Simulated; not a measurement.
# A basis-limit estimate, worked out

An elementary step of C2H7AlOS, closed shell (C₂H₇AlOS ([CH3][CH2][Al]([OH])[SH]) → AlHSO ([OH][Al][S]) + C₂H₆ (CC); bonds formed: C2–H5; bonds broken: Al1–C2, S4–H5). “Start” is the structure reached by relaxing down from the saddle towards the reactants; PBE0-D4/def2-TZVP structures. The saddle:

```xyz
12
angstrom
Al -0.0763 1.5954 0.3433
C 0.2443 -0.4617 0.1530
C -0.2221 -1.6562 -0.6875
S -1.5391 1.7883 -1.1068
H -0.6931 0.3212 -0.5992
O 0.9455 2.1881 1.5416
H 1.3284 -0.3315 0.0234
H 0.0603 -0.6696 1.2158
H -0.0467 -1.4772 -1.7503
H -1.2929 -1.8292 -0.5581
H 0.3081 -2.5666 -0.4026
H 0.9839 3.0992 1.8273
```

Program: an electronic-structure code. Basis: def2-TZVPP and def2-QZVPP. Cores are frozen in the correlated methods.

Energies in eV:

| quantity | saddle | start |
| --- | --- | --- |
| Hartree–Fock, triple zeta (X = 3) | -21612.03674 | -21614.68934 |
| Hartree–Fock, quadruple zeta (X = 4) | -21612.73787 | -21615.39335 |
| MP2 correlation, X = 3 | -23.82497 | -23.14251 |
| MP2 correlation, X = 4 | -25.59826 | -24.88949 |
| CCSD(T) correlation, X = 3 | -25.99642 | -25.42945 |

Work out the barrier at the basis limit: extrapolate Hartree–Fock as E(X) = E∞ + A exp(−7.88 √X) and the MP2 correlation as E(X) = E∞ + B X^−2.97 (the exponents that Neese and Valeev fitted for def2-TZVPP and QZVPP), then add CCSD(T) − MP2 in triple zeta.

Each step is linear, so take the differences first (saddle − start): Hartree–Fock 2.65260 (X = 3) and 2.65548 (X = 4); MP2 correlation -0.68246 and -0.70877; CCSD(T) correlation -0.56697.
Two points give E∞ = E(4) + w [E(4) − E(3)], with w = 1/(exp(7.88 (2 − √3)) − 1) = 0.1377 for Hartree–Fock and w = 1/((4/3)^2.97 − 1) = 0.7407 for the correlation.
Hartree–Fock: 2.65548 + 0.1377 × 0.00288 = 2.6559 eV.
MP2 correlation: -0.70877 + 0.7407 × (-0.02631) = -0.7283 eV.
CCSD(T) − MP2: -0.56697 − (-0.68246) = 0.1155 eV.
Sum: 2.6559 + (-0.7283) + 0.1155 = 2.0431 eV, or 47.11 kcal/mol. Plain CCSD(T) in triple zeta gives 2.0856 eV, so the larger basis shifts the result by -0.0425 eV.

T1 diagnostic: at most 0.014.

Labels in which every atom is bracketed show which atoms are joined, not bond orders.

For scale, one of the runs: CCSD(T)/def2-TZVPP, 275 basis functions, launched by `dft run in.yaml --threads 8 --pin off --events-out ev --progress --plain --max-ram 19148MiB`. The run took 79 s on 8 CPU threads of an Intel Xeon Platinum 8259CL (shared host), with 7.3 GiB of host memory at its peak.
